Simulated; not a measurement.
Rg, 111 electrons, occupied as [Rn] 5f14 6d10 7s1 (a chosen configuration; the ground configuration is not known).

All-electron calculation, Dirac Kohn-Sham, BLYP, spin-unpolarised, spherical densities, finite nucleus; Fermi nuclear charge, rms radius 6.05 fm (estimated from 0.836 A^(1/3) + 0.57 fm). Program: a radial shooting solver on a logarithmic mesh with Libxc functionals.

Energy parts (hartree):
total: -46199.1500
kinetic: 65262.5904
electron-nucleus: -127317.4363
Hartree: 16547.8183
exchange-correlation: -692.1223

Orbitals (lengths in bohr, moments of r in powers of bohr; <r^-3> diverges for s and p1/2):
\begin{tabular}{lrrrrrr}
orbital & occ. & eigenvalue (hartree) & <r^-3> & <r> & <r^2> & small-component weight \\ \hline
1s1/2 & 2 & -6862.016 & - & 0.009997 & 0.0001456 & 2.01e-01 \\
2s1/2 & 2 & -1387.580 & - & 0.04099 & 0.002070 & 4.95e-02 \\
2p1/2 & 2 & -1352.335 & - & 0.03187 & 0.001336 & 5.02e-02 \\
2p3/2 & 4 & -973.7789 & 71570 & 0.04508 & 0.002484 & 3.81e-02 \\
3s1/2 & 2 & -370.4369 & - & 0.1085 & 0.01367 & 1.74e-02 \\
3p1/2 & 2 & -352.9742 & - & 0.1003 & 0.01193 & 1.75e-02 \\
3p3/2 & 4 & -261.6832 & 19370 & 0.1239 & 0.01790 & 1.39e-02 \\
3d3/2 & 4 & -234.0169 & 3507 & 0.1056 & 0.01311 & 1.38e-02 \\
3d5/2 & 6 & -218.2308 & 2352 & 0.1120 & 0.01463 & 1.30e-02 \\
4s1/2 & 2 & -104.9287 & - & 0.2330 & 0.06154 & 6.76e-03 \\
4p1/2 & 2 & -96.36278 & - & 0.2284 & 0.05968 & 6.69e-03 \\
4p3/2 & 4 & -70.46794 & 5651 & 0.2715 & 0.08384 & 5.30e-03 \\
4d3/2 & 4 & -57.06034 & 999.5 & 0.2630 & 0.07972 & 5.07e-03 \\
4d5/2 & 6 & -52.83579 & 646.1 & 0.2746 & 0.08662 & 4.78e-03 \\
4f5/2 & 6 & -35.22690 & 175.2 & 0.2540 & 0.07447 & 4.43e-03 \\
4f7/2 & 8 & -33.98936 & 158.9 & 0.2593 & 0.07750 & 4.31e-03 \\
5s1/2 & 2 & -26.71360 & - & 0.4621 & 0.2391 & 2.54e-03 \\
5p1/2 & 2 & -22.89959 & - & 0.4698 & 0.2483 & 2.44e-03 \\
5p3/2 & 4 & -15.54858 & 1596 & 0.5552 & 0.3460 & 1.87e-03 \\
5d3/2 & 4 & -9.97466 & 253.8 & 0.5888 & 0.3929 & 1.63e-03 \\
5d5/2 & 6 & -8.92836 & 160.4 & 0.6147 & 0.4281 & 1.52e-03 \\
5f5/2 & 6 & -2.40045 & 31.44 & 0.7234 & 0.6104 & 1.08e-03 \\
5f7/2 & 8 & -2.18637 & 27.94 & 0.7413 & 0.6414 & 1.04e-03 \\
6s1/2 & 2 & -4.58187 & - & 0.9543 & 1.015 & 7.35e-04 \\
6p1/2 & 2 & -3.23487 & - & 1.023 & 1.171 & 6.40e-04 \\
6p3/2 & 4 & -1.76559 & 294.2 & 1.266 & 1.800 & 4.22e-04 \\
6d3/2 & 4 & -0.29584 & 25.99 & 1.764 & 3.669 & 2.18e-04 \\
6d5/2 & 6 & -0.19585 & 14.44 & 1.953 & 4.563 & 1.80e-04 \\
7s1/2 & 1 & -0.30582 & - & 2.591 & 7.659 & 9.39e-05 \\
\end{tabular}

The highest occupied level is 6d5/2 at -5.329 eV. Summed over all electrons, <r^2> = 79.34 bohr^2, which gives a Langevin (diamagnetic) susceptibility term of -62.8 x 10^-6 cm^3/mol. The electron density at the nucleus is 3.199e+07 e/bohr^3.

Time and hardware: the calculation behind this took 0.31 s of wall time on one thread (processor not recorded).
